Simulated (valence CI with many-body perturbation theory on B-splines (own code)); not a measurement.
## Hs XCIV: key properties

Level of theory: valence CI with perturbative core correlation (CI+MBPT): five valence electrons over a frozen Dirac-Fock core [Ne], radial functions for each j: 9 s, 9 p, 8 d, 6 f, 3 g, 1 h, with the one-electron correlation potential Σ1, the two-electron term Σ2, the three-electron term Σ3, Breit, model QED; selected CI, second order for the rest (own B-spline code, finite nucleus).

The last digits are not significant, and no measured levels were compared; by estimate large intervals hold to a few tenths of a per cent, small ones and those within an open d or f shell to about a per cent. Among the levels kept, up to 620 cm⁻¹ of a level comes from second order outside the variational space, and about a tenth of that is noise between levels of different J, which matters for small intervals.

Levels are named by their leading jj configuration (3d3/2^4 stands for four electrons in 3d with j = 3/2), which in mixed levels can hold well under half, so a name can repeat and another be missing.

Rates and lifetimes use the calculated energies. Strong lines usually hold to 10 to 20 %, long lifetimes can be off by a factor of two.

(1) What is the ground level?

(2) Where does the other parity begin?

(3) What is the ionisation energy?

(4) Among levels below 3792.9 eV, which E1 lines absorb most strongly from the ground level?

(5) Name the longest-lived excited levels whose lifetime is computed, and their main decay.

## Answers

(1) (3s^2 3p1/2^2 3p3/2) J=3/2, composition 50 % 3s²3p³ ²P° + 28 % 3s²3p³ ²D° + 23 % 3s²3p³ ⁴S°, g = 1.307.

(2) At (3s^2 3p1/2^2 3d3/2) J=3/2, 377.1 eV.

(3) 14819 eV; NIST lists 14800 ± 400 eV (theoretical).

(4) to (3s^2 3p1/2 3p3/2 3d3/2) J=3/2 at 0.4304 nm, f = 0.761; to (3s^2 3p1/2 3p3/2 3d3/2) J=5/2 at 0.4356 nm, f = 0.514; to (3s^2 3p1/2 3p3/2 3d3/2) J=1/2 at 0.4317 nm, f = 0.254.

(5) (3s^2 3p1/2 3p3/2 3d5/2) J=9/2 at 3252.1 eV lives 118 ps, mostly by E2 to (3s^2 3p1/2^2 3d5/2) J=5/2; (3s^2 3p1/2 3p3/2 3d3/2) J=7/2 at 2789.0 eV lives 61.7 ps, mostly by E2 to (3s^2 3p1/2^2 3d3/2) J=3/2.

Run time: the run behind this took 2.8 min (wall time) on one thread of Arm Neoverse V1. The host was shared with other jobs, which can slow a run.
